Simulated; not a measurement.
`CO[Si](F)(F)SC` + H₂ → `CO[SiH](F)SC` + H–F  (hydrogenolysis of the Si–F bond)

Calculated with an electronic-structure code (gas phase, PBE0-D4/def2-TZVP geometries, no zero-point term in ΔE). CBS: MP2 limit from def2 TZ/QZ plus the TZ coupled-cluster correction, frozen cores. This one scheme is used for every species. DFT in def2-TZVPP. B3LYP here is the variant with VWN-RPA as its local correlation; programs differ in this. Each species was taken in one conformer, which may not be the lowest.

```json
{"level": "PBE-D4", "ΔE (kJ/mol)": "126.2", "difference from CCSD(T)/CBS": "-5.5"}
{"level": "r2SCAN-D4", "ΔE (kJ/mol)": "142.2", "difference from CCSD(T)/CBS": "10.5"}
{"level": "B3LYP-D4", "ΔE (kJ/mol)": "135.4", "difference from CCSD(T)/CBS": "3.7"}
{"level": "B2PLYP", "ΔE (kJ/mol)": "134.0", "difference from CCSD(T)/CBS": "2.3"}
{"level": "PBE", "ΔE (kJ/mol)": "123.7", "difference from CCSD(T)/CBS": "-8.0"}
{"level": "PBE0", "ΔE (kJ/mol)": "124.6", "difference from CCSD(T)/CBS": "-7.1"}
{"level": "HF/def2-TZVPP", "ΔE (kJ/mol)": "135.0", "difference from CCSD(T)/CBS": "3.3"}
{"level": "SCS-MP2/def2-TZVPP", "ΔE (kJ/mol)": "133.4", "difference from CCSD(T)/CBS": "1.7"}
{"level": "CCSD/def2-TZVPP", "ΔE (kJ/mol)": "130.9", "difference from CCSD(T)/CBS": "-0.8"}
{"level": "CCSD(T)/def2-TZVPP", "ΔE (kJ/mol)": "131.7", "difference from CCSD(T)/CBS": "0.0"}
{"level": "HF/def2-QZVPP", "ΔE (kJ/mol)": "136.9", "difference from CCSD(T)/CBS": "5.2"}
{"level": "MP2/def2-QZVPP", "ΔE (kJ/mol)": "134.6", "difference from CCSD(T)/CBS": "2.9"}
{"level": "SCS-MP2/def2-QZVPP", "ΔE (kJ/mol)": "134.1", "difference from CCSD(T)/CBS": "2.4"}
{"level": "HF/CBS(def2)", "ΔE (kJ/mol)": "137.2", "difference from CCSD(T)/CBS": "5.5"}
{"level": "MP2/CBS(def2)", "ΔE (kJ/mol)": "134.0", "difference from CCSD(T)/CBS": "2.3"}
{"level": "CCSD/CBS(def2)", "ΔE (kJ/mol)": "130.9", "difference from CCSD(T)/CBS": "-0.8"}
{"level": "CCSD(T)/CBS", "ΔE (kJ/mol)": "131.7", "difference from CCSD(T)/CBS": "0"}
```

Largest T1 diagnostic among the species: 0.011.

The D4 term adds +4.2 kJ/mol with B3LYP and +2.2 kJ/mol with PBE0; it sums over pairs of atoms, weighted by their polarisabilities, and B3LYP, whose exchange is more repulsive, gets the larger term.

CCSD(T)/CBS has its own doubt, a few kJ/mol and more with outer-core shells, so smaller differences from it don't rank the levels.

Wall-clock times of runs on species here (2 to 13 atoms): CCSD(T)/def2-QZVPP single point (2 runs), 0.15 to 0.75 s each on 2 threads; r2SCAN-D4/def2-TZVPP single point (4 runs), 0.2 to 6 s each on 2 threads, plus one NVIDIA H100 GPU for 2 of the runs; B3LYP-D4/def2-TZVPP single point (4 runs), 0.1 to 5.5 s each on 2 threads, plus one NVIDIA H100 GPU for 2 of the runs; PBE0-D4/def2-TZVP relaxation (4 runs), 0.15 to 62 s each on 2 threads, plus one NVIDIA H100 GPU for 2 of the runs. The processor was AMD EPYC 7R13 (where recorded). Some hosts and some GPUs were shared, so the times are rough. The program was a development build.
